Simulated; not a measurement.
The gradient vanishes at this geometry of CH2Cl2Si.

```xyz
6

Si    -0.7514     0.2165    -0.0963
C      0.8703    -0.2598     0.1148
Cl     2.1921     0.7899    -0.2356
Cl    -2.2832    -1.0407     0.3246
H     -1.1907     1.5312    -0.5844
H      1.1630    -1.2372     0.4769
```
Charge 0, spin multiplicity 1.

Task: Is this stationary point a minimum or a saddle point for PBE0/def2-TZVP, restricted? Give the evidence from the Hessian.

Result: Minimum. Vibrational wavenumbers (cm⁻¹): 123, 142, 252, 336, 576, 720 (the lowest ones). Another start of this set ends 38.3 kcal/mol lower at this level (C=[Si](Cl)Cl; C2v).
